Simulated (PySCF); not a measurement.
[V(NCH)6]2+ holds V(II), d3, at total charge +2. The structure is a PBE0-D3(BJ)/def2-SVP, IEF-PCM water geometry optimised for multiplicity 4; coordination octahedral, point group Oh, metal–donor distances 2.10 Å.

Method (PySCF 2.14, density fitting): CASSCF(3,5) with orbitals averaged over all microstates of the shell, strongly contracted NEVPT2 on the averaged canonical orbitals; basis x2c-TZVPall on the metal, x2c-SVPall elsewhere; spin-free X2C; IEF-PCM water; spin-orbit coupling by state interaction with the mean-field operator over all roots.

CASSCF energies above the lowest CASSCF root:

```json
{"state": "4A2g", "CASSCF / cm⁻¹": "0"}
{"state": "2Eg", "CASSCF / cm⁻¹": "14675"}
{"state": "2T1g", "CASSCF / cm⁻¹": "15497"}
{"state": "4T2g", "CASSCF / cm⁻¹": "16072"}
{"state": "2T2g", "CASSCF / cm⁻¹": "21958"}
{"state": "4T1g", "CASSCF / cm⁻¹": "24326"}
{"state": "2A1g", "CASSCF / cm⁻¹": "28293"}
{"state": "2T1g", "CASSCF / cm⁻¹": "31678"}
{"state": "2T2g", "CASSCF / cm⁻¹": "31731"}
{"state": "2Eg", "CASSCF / cm⁻¹": "33207"}
{"state": "4T1g", "CASSCF / cm⁻¹": "37731"}
{"state": "2T1g", "CASSCF / cm⁻¹": "38169"}
{"state": "2T2g", "CASSCF / cm⁻¹": "44048"}
{"state": "2A2g", "CASSCF / cm⁻¹": "45750"}
{"state": "2T1g", "CASSCF / cm⁻¹": "49026"}
{"state": "2T2g", "CASSCF / cm⁻¹": "52185"}
{"state": "2Eg", "CASSCF / cm⁻¹": "54207"}
{"state": "2T1g", "CASSCF / cm⁻¹": "58563"}
{"state": "2Eg", "CASSCF / cm⁻¹": "76664"}
{"state": "2T2g", "CASSCF / cm⁻¹": "77153"}
```

Task: How does dynamic correlation (SC-NEVPT2) move these states?

Result: 
| state | NEVPT2 / cm⁻¹ | shift / cm⁻¹ |
| --- | --- | --- |
| 4A2g | 0 | 0 |
| 2Eg | 13208 | -1467 |
| 2T1g | 13996 | -1501 |
| 4T2g | 20439 | +4367 |
| 2T2g | 20102 | -1856 |
| 4T1g | 28071 | +3745 |
| 2A1g | 30957 | +2664 |
| 2T1g | 33996 | +2318 |
| 2T2g | 34348 | +2616 |
| 2Eg | 34878 | +1671 |
| 4T1g | 42954 | +5223 |
| 2T1g | 39949 | +1780 |
| 2T2g | 43385 | -663 |
| 2A2g | 44973 | -777 |
| 2T1g | 54229 | +5203 |
| 2T2g | 55994 | +3809 |
| 2Eg | 53247 | -959 |
| 2T1g | 60963 | +2400 |
| 2Eg | 78758 | +2094 |
| 2T2g | 75263 | -1890 |

NEVPT2 lifts 4T2g from 16072 to 20439 cm⁻¹; on the d shell alone it tends to overshoot states that fill the eg-type orbitals.

Run time: the PySCF run behind this (19 atoms in its input) needed 42 s of wall time on one thread of Arm Neoverse V1, with a peak memory of 0.9 GiB. The host was shared with other jobs.
